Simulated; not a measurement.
```yaml
crystal:
  periodic: [false, false, false]
  atoms:
    - {symbol: Cu, position_ang: [-0.088539, 0.322139, 0.204522]}
    - {symbol: Se, position_ang: [0.850621, -0.295141, -1.882151]}
    - {symbol: Se, position_ang: [-1.011984, 1.766739, 1.892995]}
    - {symbol: Se, position_ang: [-0.447118, -1.912721, 0.863092]}
    - {symbol: Se, position_ang: [0.171851, 2.640294, 0.118297]}
    - {symbol: Se, position_ang: [0.525178, -2.521310, -1.196754]}
basis:
  gaussian: {orbitals: def2-TZVP, initial_orbitals: start.molden}
magnetization: {spin_polarized: true, initial_magnetization: 1}
hamiltonian: {xc: pbe0, dispersion: d4}
scf: {omitted_lower_state_checks: [starts]}
output: {orbitals: {seedname: orbitals}}
```

The file start.molden holds the orbitals of an earlier run on this structure, at another level or in another basis.

```sh
$ dft run in.yaml --threads 4 --pin off --events-out ev --progress --plain --max-ram 4787MiB
```

(1) Does this run fit into the memory that it is given?

Results:

(1) No. It has 285 basis functions, and the program plans for 6 GiB where 5 GiB are given.

The PBE0-D4/def2-TZVP single point behind this (6 atoms in its input) lasted 2.2 s of wall time on 4 threads of Arm Neoverse V2. The host was shared, and the program was a development build.
